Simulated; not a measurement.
Task: The mean radii <r> (bohr) of the occupied orbitals of an atom or ion are listed with their occupations. Calculated with a radial shooting solver on a logarithmic mesh with Libxc functionals: scalar-relativistic Kohn-Sham, LDA (Slater exchange, VWN5 correlation), spin-polarised, spherical densities, finite nucleus; Fermi nuclear charge, rms radius of each element as measured or else 0.836 A^(1/3) + 0.57 fm.

orbital  occ.      <r>
1s up       1  0.01503
1s down     1  0.01502
2s up       1  0.06164
2s down     1  0.06174
2p up       3  0.05598

Name the element and its charge. Open shells, if any, are filled with parallel spins first.

Result: Z = 86, radon, charge +79: Rn79+ in [He] 2s2 2p3. The 1s radius gives Z: for a bare nucleus <r> = (2 gamma + 1)/(2Z) with gamma = sqrt(1 - (Z/c)^2), 0.01487 bohr for Z = 86, and screening makes it slightly larger (0.01503 here). The occupations add up to 7, and the charge is Z minus that.

Timing: the calculation behind this took 0.07 s of wall time on one thread (processor not recorded).
